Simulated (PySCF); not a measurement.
Screening by computed properties: pick the candidate that meets the target.

Each SMILES stands for a single optimised conformer of the isolated species, non-relativistic unless stated. Electronic properties by PySCF.

Dipoles, sizes and rotational constants follow the conformer. The torsions of the flexible species, by atom-mapped SMILES:
- `[CH3:1][CH2:2][Si@@H:3]([S:4][SiH3:5])[CH:6]([CH3:7])[CH3:8]`: C1–C2–Si3–S4 -173°, C2–Si3–S4–Si5 -51°, C2–Si3–C6–C7 -179°
- `[CH3:1][C:2]([CH3:3])=[P:4][CH2:5][P:6]([CH3:7])[CH3:8]`: C2–P4–C5–P6 -77°, P4–C5–P6–C7 -164°
- `[CH2:1]=[P@@:2]([PH2:3])([CH2:4][CH3:5])[CH:6]1[CH2:7][CH2:8]1`: C1–P2–C4–C5 -175°, C1–P2–C6–C7 13°, H–P3–P2–C1 -68°, H–P3–P2–C1 25°
- `[F:1][c:2]1[cH:3][cH:4][c:5]([SH:6])[c:7]([O:8][C:9]([F:10])([F:11])[F:12])[cH:13]1`: C5–C7–O8–C9 -179°, C7–O8–C9–F10 61°, H–S6–C5–C4 180°
- `[CH3:1][Si@H:2]([SiH2:3][O:4][CH2:5][SiH3:6])[S:7][SiH3:8]`: C1–Si2–Si3–O4 64°, Si2–Si3–O4–C5 177°, Si3–O4–C5–Si6 -118°, C1–Si2–S7–Si8 -167°

**Question.** Wanted: HOMO energy below -6.9 eV (PBE0/pcSseg-1) and smallest rotational constant below 0.8 GHz (GFN2-xTB), at GFN2-xTB geometries. Which candidate meets both?
A. `CC[Si@@H](S[SiH3])C(C)C`
B. `CC(C)=PCP(C)C`
C. `C=[P@@](P)(CC)C1CC1`
D. `FC1=CC(OC(F)(F)F)=C(S)C=C1`

**Answer.** A. Computed values:
| species | HOMO energy | smallest rotational constant |
| --- | --- | --- |
| CC[Si@@H](S[SiH3])C(C)C | -7.04 eV | 0.577 GHz |
| FC1=CC(OC(F)(F)F)=C(S)C=C1 | -6.71 eV | 0.363 GHz |
| CC(C)=PCP(C)C | -6.41 eV | 0.692 GHz |
| C=[P@@](P)(CC)C1CC1 | -5.35 eV | 0.994 GHz |

**Question.** Wanted: dipole moment between 2 D and 2.5 D (PBE0/pcSseg-1) and HOMO–LUMO gap above 5.4 eV (PBE0/pcSseg-1), at GFN2-xTB geometries. Which candidate meets both?
A. `S([Si@H](CC)C(C)C)[SiH3]`
B. `C(P=C(C)C)P(C)C`
C. `C=[P@@](P)(CC)C1CC1`
D. `[Si@@H](C)([SiH2]OC[SiH3])S[SiH3]`
E. `c1(cc(ccc1S)F)OC(F)(F)F`

**Answer.** D. Computed values:
| species | dipole moment | HOMO–LUMO gap |
| --- | --- | --- |
| C(P=C(C)C)P(C)C | 1.10 D | 5.27 eV |
| c1(cc(ccc1S)F)OC(F)(F)F | 1.28 D | 5.67 eV |
| S([Si@H](CC)C(C)C)[SiH3] | 1.84 D | 7.19 eV |
| [Si@@H](C)([SiH2]OC[SiH3])S[SiH3] | 2.40 D | 6.34 eV |
| C=[P@@](P)(CC)C1CC1 | 2.58 D | 5.51 eV |

Timing: 5 timed runs behind this (PBE0/pcSseg-1 NMR shielding; inputs of 17 to 24 atoms) needed 46 s to 2.3 min of wall time each (median 57 s), on one thread of Arm Neoverse V2 (where recorded). Some hosts were shared with other jobs, which can slow a run.
